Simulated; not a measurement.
Born–Oppenheimer molecular dynamics of CH$_{5}$AlF$_{2}$ (9 atoms, charge 0, multiplicity 1). It starts at the highest image of a converged band. Of that band: Neighbouring images differ by up to 1.3 eV, so the band resolves the path poorly. A vibrational analysis at the climbing image gives one clearly imaginary mode, 927i cm⁻¹, and a faint second one (28i cm⁻¹) that may be numerical noise or a soft torsion: probably a first-order saddle point.

Computed with RKS BHLYP-D4/def2-SVPD.

```json
{
  "ensemble": "NVE (velocity Verlet)",
  "time step": "0.5 fs",
  "steps asked": "200",
  "starting velocities drawn for": "100 K",
  "seed": "7051"
}
```

First frame:

```xyz
9
Properties=species:S:1:pos:R:3
Al -0.024 -0.408 -0.121
F -0.005 -0.011 1.752
F 1.433 0.111 -0.739
C -1.712 -0.028 -0.970
H -2.464 -0.784 -0.730
H -2.109 0.939 -0.646
H -1.613 0.012 -2.058
H 0.179 -1.856 0.732
H 0.127 -1.059 1.602
```

What does the run give?

The run went to its last step.

| Property | Result |
| --- | --- |
| steps done | 200 |
| time covered | 100 fs |
| mean temperature over the second half | 1184 K |
| spread of the potential energy over the second half | 10.0 meV per atom |
| mean potential energy of the second half above the start | -109.0 meV per atom |

The conserved energy stayed within 0.17 meV per atom of its start (net change -0.11 meV per atom), so the integration is sound. The kinetic energy rose, since the run started high on the potential surface and went downhill. It ends in pieces (CH3AlF2 + H2), so much of that is their flight and rotation, not heat. A run of 0.1 ps of so small a system gives no equilibrium averages. The orbitals stay closed-shell, which can raise the energy where a bond breaks towards radicals; this wasn't checked here.

What happens to the structure?

Between its relaxed ends the band would form Al1–H8, F2–H9 and break H8–H9. These pairs go: Al1–H8 1.69 → 7.86 Å, F2–H9 1.07 → 9.15 Å, H8–H9 1.18 → 0.78 Å. In the last frame they stand as before the step (other bonds may differ from the relaxed reactants and products). Also parted: Al1–H9 1.85 → 8.49 Å. It ends as CH3AlF2 + H2. Pairs count as bonded within 1.25 times the sum of covalent radii (0.12 Å more for H–H). The details hang on the random start.

How do temperature and energy run in time?


```
time (fs)  T (K)  potential energy less start (eV)  conserved less start (meV/atom)
        0    100                             0.000                             0.00
        3     83                             0.015                             0.01
        6     70                             0.027                             0.02
        9    125                            -0.022                             0.03
       12    309                            -0.189                             0.00
       15    579                            -0.433                             0.05
       18    979                            -0.795                            -0.03
       21   1320                            -1.105                            -0.13
       24   1507                            -1.274                            -0.12
       27   1462                            -1.232                             0.01
       30   1281                            -1.068                             0.02
       33   1140                            -0.941                            -0.02
       36   1247                            -1.038                            -0.09
       39   1440                            -1.214                            -0.09
       42   1475                            -1.244                             0.02
       45   1411                            -1.186                             0.01
       48   1336                            -1.119                            -0.05
       51   1310                            -1.096                            -0.11
       54   1294                            -1.081                            -0.06
       57   1278                            -1.065                             0.05
       60   1305                            -1.090                             0.02
       63   1297                            -1.083                            -0.07
       66   1211                            -1.007                            -0.13
       69   1076                            -0.884                            -0.07
       72   1011                            -0.823                             0.07
       75   1103                            -0.907                             0.05
       78   1218                            -1.012                            -0.05
       81   1261                            -1.052                            -0.14
       84   1215                            -1.010                            -0.11
       87   1124                            -0.926                             0.03
       90   1051                            -0.860                             0.07
       93   1022                            -0.834                             0.00
       96   1125                            -0.929                            -0.13
       99   1260                            -1.050                            -0.15
```

Time of the run: 5.9 min on 4 threads of Intel(R) Xeon(R) Platinum 8259CL CPU @ 2.50GHz (Skylake/Cascade Lake), with other jobs on the host, peak memory 0.33 GiB.
